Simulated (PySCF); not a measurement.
Species: C7H5F3 (charge +1 and doublet state).
Z-matrix (Å and degrees, GFN2-xTB geometry), rows numbered from 1:
```
F 
C   1  1.3274
F   2  1.3219  1  108.79
F   2  1.3354  1  108.04  3  -117.75
C   2  1.5351  1  110.88  3   123.81
C   5  1.3963  2  119.54  1    57.79
C   6  1.3903  5  122.06  2  -174.98
C   7  1.3874  6  117.71  5    -8.75
C   8  1.3899  7  119.15  6     8.82
C   5  1.3849  2  120.28  1  -125.98
H   6  1.0894  5  119.14  2    12.99
H   7  1.0806  6  121.53  5   176.63
H   8  1.0836  7  119.34  6  -173.20
H   9  1.0896  8  118.79  7   161.35
H  10  1.0821  5  120.61  2     0.67
```

The hyperfine couplings belong to this conformer and change with its torsions.

Identity: `FC(F)(F)[C+]1[CH]C=CC=C1` [radical] (charge +1).

Method used: PySCF 2.14.0, UKS B3LYP, pcH-1 on C F H, non-relativistic, mean-field spin-orbit, GIAO. Geometry: GFN2-xTB; no solvent, vibrations or thermal averaging. A GFN2-xTB geometry isn't a minimum of the functional, and hyperfine couplings can be far from their values at a DFT geometry, by a factor of two or more for some ions and for spin on atoms past the first row. No stability test was run, so a lower SCF solution isn't excluded.

(1) Predict the first-order ENDOR lines of F1/F3/F4, H11/H15, H12/H14 and H13 under fast tumbling at B = 340.6 mT (X band).

(2) Which pairs are centred on the nuclear Larmor frequency, and which on half the coupling?

Results:

(1) For S = 1/2 in fast tumbling each set of equivalent nuclei gives two lines, ν± = |νn ± a/2| to first order, with νn = g_N μN B/h and μN/h = 7.62259 MHz/T.

| nuclei | isotope | g_N | νn (MHz) | a_iso (MHz) | lower line (MHz) | upper line (MHz) |
| --- | --- | --- | --- | --- | --- | --- |
| F1/F3/F4 | 19F | 5.2577 | 13.65 | 6.73 | 10.28 | 17.02 |
| H11/H15 | 1H | 5.5857 | 14.50 | -6.88 | 11.06 | 17.94 |
| H12/H14 | 1H | 5.5857 | 14.50 | -5.73 | 11.64 | 17.37 |
| H13 | 1H | 5.5857 | 14.50 | 2.12 | 13.44 | 15.56 |

(2) Centred on νn, since |a| < 2νn: F1/F3/F4, H11/H15, H12/H14 and H13. No pair has |a| > 2νn.

Class means assume fast exchange of nuclei equivalent by connectivity; if that motion is slow, each nucleus keeps its own coupling. The three 19F nuclei of mean +6.7 MHz run from -2.0 to 19.8 MHz in the frozen geometry. The 1H value of -6.9 MHz is a mean of couplings from -17.6 to 3.9 MHz in this one geometry, not an average over conformers. The 1H value of -5.7 MHz is a mean of couplings from -15.0 to 3.6 MHz in this one geometry, not an average over conformers.

The largest Mulliken spin populations are on C9 (+0.45), C6 (+0.45), C8 (+0.09) and C5 (+0.08).

The PySCF run behind this (15 atoms in its input) took 1.8 min of wall time on one thread of Arm Neoverse V2, with a peak memory of 1.1 GiB. The host was shared, so the time is rough.
